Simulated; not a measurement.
A set of 12 reactions (ligand exchange), with CCSD(T)/CBS values in kJ/mol:

```
                                                                        reaction      ΔE
                     `C=[CH][In]([F])[Cl]` + CH₃OH → `C[O][In]([F])[Cl]` + `C=C`   -15.1
          `C[O][Nb](=[NH])([OH])[F]` + NH₃ → `[NH]=[Nb]([NH2])([OH])[F]` + CH₃OH    58.9
                               `[CH3][InH][SH]` + CH₃OH → `C[O][InH][CH3]` + H₂S    63.3
                                   `NBO[SiH3]` + `N=CO` → `NB/N=C/O` + `O[SiH3]`    52.8
                              `C[SiH](Cl)[SnH3]` + H–F → `C[SiH](F)[SnH3]` + HCl   -26.5
                                             `BB(N)O` + `C=N` → `C=NB(N)O` + BH₃   -71.2
`NC(F)(F)O[SiH3]` + `[SiH3][NH][GeH3]` → `[SiH3][N]([SiH3])[GeH3]` + `NC(O)(F)F`    23.4
                     `C[CH2][Al]([OH])[OH]` + NH₃ → `[NH2][Al]([OH])[OH]` + `CC`   -97.1
                                     `[SH][Ge][SH]` + HBr → `[SH][Ge][Br]` + H₂S   -30.1
             `C[SiH2][B]([AlH2])[SiH3]` + H–F → `F[B]([AlH2])[SiH3]` + `C[SiH3]`  -103.8
                                   `I[SiH2]C1=NC1` + H–F → `F[SiH2]I` + `C1=NC1`  -110.6
                                                 `FBCF` + `C=N` → `C=NBF` + `CF`   -89.1
```

Gas-phase electronic energies from the program, PBE0-D4/def2-TZVP geometries. CCSD(T)/CBS is the MP2 limit (def2-TZVPP, def2-QZVPP) plus CCSD(T) − MP2 in def2-TZVPP, frozen cores. This one scheme is used for every species. DFT in def2-TZVPP. B3LYP here is the variant with VWN-RPA as its local correlation; programs differ in this. Elements past krypton have def2 core potentials. For Br, Ge, I, In, Nb, Sn outer-core shells are correlated without core-valence functions, which leaves a few kJ/mol of doubt a bond. Scalar relativity is left out up to krypton. Each species was taken in one conformer, which may not be the lowest.

(1) Give the mean, mean absolute and largest difference (level minus CCSD(T)/CBS, kJ/mol) for: r2SCAN-D4, PBE0-D4, B3LYP-D4, ωB97X-V, ωB97M-V, PBE, r2SCAN, PBE0, B3LYP, HF/def2-TZVPP, MP2/def2-TZVPP, CCSD/def2-TZVPP, MP2/CBS(def2), CCSD/CBS(def2). (An estimate is asked.)

The largest T1 diagnostic in the set is 0.020, for `[NH]=[Nb]([NH2])([OH])[F]` (customary mark 0.02).

CCSD(T)/CBS is a level of theory with its own doubt, and the functionals carry their triple-zeta basis error, so these figures describe this set and don't rank the functionals.

Results:

(1) The program gave:
| level | mean | mean absolute | largest |
| --- | --- | --- | --- |
| r2SCAN-D4 | -1.7 | 3.4 | -8.8 |
| PBE0-D4 | 1.9 | 4.3 | 9.7 |
| B3LYP-D4 | -3.0 | 4.4 | -13.9 |
| ωB97X-V | -1.7 | 3.3 | -13.9 |
| ωB97M-V | -1.9 | 4.0 | -14.3 |
| PBE | 0.2 | 4.6 | 11.4 |
| r2SCAN | -2.2 | 4.0 | -8.7 |
| PBE0 | 0.5 | 4.2 | 11.0 |
| B3LYP | -5.3 | 8.0 | -29.6 |
| HF/def2-TZVPP | -7.7 | 13.8 | -38.7 |
| MP2/def2-TZVPP | -0.3 | 3.5 | -8.9 |
| CCSD/def2-TZVPP | -1.2 | 3.2 | -9.1 |
| MP2/CBS(def2) | 0.0 | 3.3 | -8.4 |
| CCSD/CBS(def2) | -0.9 | 2.2 | -4.6 |

Wall times of runs on species here (2 to 15 atoms): PBE0-D4/def2-TZVPP single point (41 runs), 0.15 to 9.5 s each on 2 to 4 threads; r2SCAN-D4/def2-TZVPP single point (41 runs), 0.45 to 14 s each on 2 to 4 threads; B97M-V/def2-TZVPP single point (36 runs), 0.45 to 27 s each on 2 to 4 threads; CCSD(T)/def2-QZVPP single point (13 runs), 0.75 s to 9.2 min each on 2 threads, plus one NVIDIA H100 GPU for 2 of the runs; PBE0-D4/def2-TZVP relaxation (41 runs), 0.6 s to 2.6 min each on 2 to 4 threads, plus one NVIDIA H100 GPU for one of the runs; PBE0-D4/def2-TZVP vibrational analysis (35 runs), 1.2 s to 4 min each on 2 to 4 threads. They ran on various AMD EPYC, Arm Neoverse and Intel Xeon processors (where recorded). Some hosts and some GPUs were shared, and the program was a development build.
